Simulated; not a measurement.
C$_{4}$H$_{10}$BO$_{3}$ (SMILES CCOB([O])OCC), doublet, at a GFN2-xTB geometry. Base run: CAM-B3LYP/STO-3G run with an electronic-structure code.

Input for the program:
Input:
```yaml
crystal:
  periodic: [false, false, false]
  atoms:
    - {symbol: C, position_ang: [-2.81467920, -0.04834872, 0.01625368]}
    - {symbol: C, position_ang: [-1.78733975, 0.78115961, -0.71971677]}
    - {symbol: O, position_ang: [-0.50270438, 0.22312981, -0.68348064]}
    - {symbol: B, position_ang: [-0.06890260, -0.41892683, 0.49369585]}
    - {symbol: O, position_ang: [-0.89371172, -0.69581013, 1.48294405]}
    - {symbol: O, position_ang: [1.25164373, -0.76973931, 0.54942398]}
    - {symbol: C, position_ang: [2.15631548, -0.42849351, -0.47643690]}
    - {symbol: C, position_ang: [2.65629493, 1.00576708, -0.34883494]}
    - {symbol: H, position_ang: [-3.69121746, 0.50874799, 0.32641927]}
    - {symbol: H, position_ang: [-3.07622155, -0.96787383, -0.49858892]}
    - {symbol: H, position_ang: [-2.19997254, -0.37936594, 0.94554588]}
    - {symbol: H, position_ang: [-1.74929978, 1.79649260, -0.29844213]}
    - {symbol: H, position_ang: [-2.04596612, 0.86021962, -1.78605946]}
    - {symbol: H, position_ang: [1.68819627, -0.57587303, -1.45641034]}
    - {symbol: H, position_ang: [2.98994326, -1.13180914, -0.36792871]}
    - {symbol: H, position_ang: [3.40543974, 1.20651896, -1.11020665]}
    - {symbol: H, position_ang: [3.09326447, 1.16200503, 0.63416626]}
    - {symbol: H, position_ang: [1.82497693, 1.69442243, -0.47566395]}
basis:
  gaussian:
    orbitals: STO-3G
hamiltonian:
  xc: cam_b3lyp
magnetization: {spin_polarized: true, initial_magnetization: 1}
```

Variants of this job, named by their change:

| change | ΔE vs base (kcal/mol) |
|---|---|
| base | 0.000 |
| lower_state_search = full | 0.000 |
| forces = on | 0.000 |
| lower_state_search = off | 0.000 |
| fitting.mean_field = cc-pVTZ-JKFIT | -0.230 |
| lower_state_search = light | 0.000 |
| accuracy = high | 0.000 |
| final_grid = 14, 28, 59 | 0.000 |
| final_grid = 4, 8, 17 | -0.069 |
| final_grid = 10, 20, 41 | 0.000 |
| point_charge = charge:1.0 position_ang:-5.956, 1.5515, 2.6543 | 0.205 |
